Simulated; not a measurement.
Start from `F[CH2][Zn][F]` and change one atom or group to get `[CH3][Zn][CH2]F`.

PBE0-D4/def2-TZVP geometries, multiplicity 1. Each molecule was computed in one conformer, which needn't be the lowest.

Scalar relativity is left out up to krypton.

```json
{"property": "HOMO energy (ωB97M-V/def2-TZVPP) / eV", "`F[CH2][Zn][F]`": "-10.68"}
{"property": "size of the dipole moment (PBE/def2-TZVPP) / D", "`F[CH2][Zn][F]`": "2.47"}
{"property": "LUMO energy (PBE0/def2-TZVPP) / eV", "`F[CH2][Zn][F]`": "-0.79"}
{"property": "HOMO energy (PBE/def2-TZVPP) / eV", "`F[CH2][Zn][F]`": "-7.07"}
{"property": "HOMO energy (PBE0/def2-TZVPP) / eV", "`F[CH2][Zn][F]`": "-8.40"}
{"property": "HOMO–LUMO gap (ωB97M-V/def2-TZVPP) / eV", "`F[CH2][Zn][F]`": "11.39"}
```

Q: What does the change do to each property? (Estimate.)

A: the program gave:
| property | `[CH3][Zn][CH2]F` | shift |
| --- | --- | --- |
| HOMO energy (ωB97M-V/def2-TZVPP) / eV | -9.32 | 1.36 |
| size of the dipole moment (PBE/def2-TZVPP) / D | 1.70 | -0.77 |
| LUMO energy (PBE0/def2-TZVPP) / eV | -0.38 | 0.41 |
| HOMO energy (PBE/def2-TZVPP) / eV | -5.84 | 1.23 |
| HOMO energy (PBE0/def2-TZVPP) / eV | -7.09 | 1.31 |
| HOMO–LUMO gap (ωB97M-V/def2-TZVPP) / eV | 10.28 | -1.11 |

With PBE0 the HOMO rises by 1.31 eV and the LUMO rises by 0.41 eV, so the gap narrows by about 0.90 eV. PBE moves the HOMO by 1.23 eV and ωB97M-V by 1.36 eV. Dipoles are sizes alone; their direction can turn.

Positive LUMOs are unbound, so they and the gaps depend on the basis.

Wall-clock times of runs on species here (6 to 9 atoms): PBE0-D4/def2-TZVPP single point (2 runs), 1.7 to 3 s each on 2 to 4 threads; wB97M-V/def2-TZVPP single point (2 runs), 6.5 to 12 s each on 2 to 4 threads; B97M-V/def2-TZVPP single point, 12 s on 2 threads; PBE0-D4/def2-TZVP relaxation (2 runs), 12 to 23 s each on 2 to 4 threads; PBE0-D4/def2-TZVP vibrational analysis, 56 s on 2 threads. They ran on Arm Neoverse V1 or Intel Xeon 6975P-C. The hosts were shared, and the program was a development build.
